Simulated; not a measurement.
A set of 12 reactions (redistribution), with CCSD(T)/CBS values in kJ/mol:

```tsv
reaction	ΔE
`[F][Ti]([F])([Cl])[Br]` + `CS[SiH](N)Cl` → `C[S][Ti]([F])([F])[Cl]` + `N[SiH](Cl)Br`	14.3
`[OH][GeH2][SiH2]S` + `B[SiH2]C[SiH3]` → `[OH][GeH2][SiH2][SiH3]` + `B[SiH2]CS`	114.3
`C[O][Al]([F])[SH]` + `BN[SiH2][SiH3]` → `B[NH][Al]([F])[SH]` + `CO[SiH2][SiH3]`	13.0
`CC1CB1F` + `B1BC1` → `CC1BC1` + `FB1BC1`	15.6
`B[SiH2][SiH](N)F` + `NC#C[SiH3]` → `BC#CN` + `N[SiH](F)[SiH2][SiH3]`	-61.5
`OC[SiH](S)Cl` + `ClC1=CB1` → `S[SiH](Cl)Cl` + `OCC1=CB1`	-143.4
`[F][Na]` + `N[Si](N)(Cl)Cl` → `[Na][Cl]` + `N[Si](N)(F)Cl`	-126.2
`FCN[SiH2]Cl` + `BC(=C)CI` → `Cl[SiH2]CI` + `BC(=C)NCF`	61.7
`C[SiH2]S[SiH2]F` + `OC(F)BCl` → `F[SiH2]S[SiH3]` + `CC(O)(F)BCl`	27.6
`C[SiH](F)[SiH2]Cl` + `F[SiH2]B[SiH3]` → `C[SiH](F)B[SiH3]` + `F[SiH2][SiH2]Cl`	4.2
`[CH3][SnH]([CH3])[SiH3]` + `[OH][GaH][Cl]` → `[CH3][SnH]([CH3])[OH]` + `[SiH3][GaH][Cl]`	45.2
`CN[SiH](N)N` + `C[CH](C)[SbH2]` → `CN[SiH](C)N` + `C[CH](N)[SbH2]`	100.4
```

Isolated molecules relaxed with PBE0-D4/def2-TZVP; ΔE leaves out vibrations. CCSD(T)/CBS adds triple-zeta CCSD(T) − MP2 to the extrapolated MP2 energy (def2 sets, frozen cores). This one scheme is used for every species. Functionals use def2-TZVPP. Elements past krypton have def2 core potentials. For Br, Ga, Ge, I, Na, Sb, Sn, Ti outer-core shells are correlated without core-valence functions, which leaves a few kJ/mol of doubt a bond. Scalar relativity is left out up to krypton. One conformer a species, not always the lowest. Close contacts that the SMILES don't draw, and that count in the energies: H···Al 2.02 Å in `B[NH][Al]([F])[SH]`; H···B 1.43 Å in `B1BC1`.

Q: Give the mean, mean absolute and largest difference (level minus CCSD(T)/CBS, kJ/mol) for: PBE-D4, PBE0-D4, ωB97X-V, ωB97M-V, B2PLYP, r2SCAN, PBE0, HF/def2-TZVPP, SCS-MP2/def2-TZVPP, CCSD(T)/def2-TZVPP, HF/def2-QZVPP, SCS-MP2/def2-QZVPP, HF/CBS(def2), MP2/CBS(def2). (Best estimate.)

A: The calculation gave: 
```tsv
level	mean	mean absolute	largest
PBE-D4	-2.8	9.2	-24.8
PBE0-D4	-2.4	5.5	-19.1
ωB97X-V	-1.0	2.6	-7.2
ωB97M-V	-0.6	2.3	-7.2
B2PLYP	0.0	2.6	-8.1
r2SCAN	-3.0	4.5	-17.6
PBE0	-3.0	4.8	-18.5
HF/def2-TZVPP	-1.2	9.2	-38.6
SCS-MP2/def2-TZVPP	2.8	3.3	7.3
CCSD(T)/def2-TZVPP	0.5	1.9	5.4
HF/def2-QZVPP	-1.3	9.4	-39.6
SCS-MP2/def2-QZVPP	2.5	2.9	7.4
HF/CBS(def2)	-1.3	9.5	-39.7
MP2/CBS(def2)	3.1	3.7	10.4
```

The largest T1 diagnostic in the set is 0.025, for `C[S][Ti]([F])([F])[Cl]` (customary mark 0.02).

CCSD(T)/CBS is a level of theory with its own doubt, and the functionals carry their triple-zeta basis error, so these figures describe this set and don't rank the functionals.

Wall-clock times of runs on species here (2 to 15 atoms): PBE-D4/def2-TZVPP single point (48 runs), 0.4 to 16 s each on 2 to 4 threads, plus one NVIDIA H100 GPU for 2 of the runs; wB97X-V/def2-TZVPP single point (48 runs), 1.2 to 21 s each on 2 to 4 threads, plus one NVIDIA H100 GPU for 2 of the runs; MP2/def2-QZVPP single point (41 runs), 3.5 to 61 s each on 2 to 4 threads, plus one NVIDIA H100 GPU for one of the runs; PBE0-D4/def2-TZVP vibrational analysis (34 runs), 3.3 s to 8.5 min each on 2 to 4 threads, plus one NVIDIA H100 GPU for one of the runs. They ran on various AMD EPYC, Arm Neoverse and Intel Xeon processors (where recorded). Some hosts and some GPUs were shared, and the program was a development build.
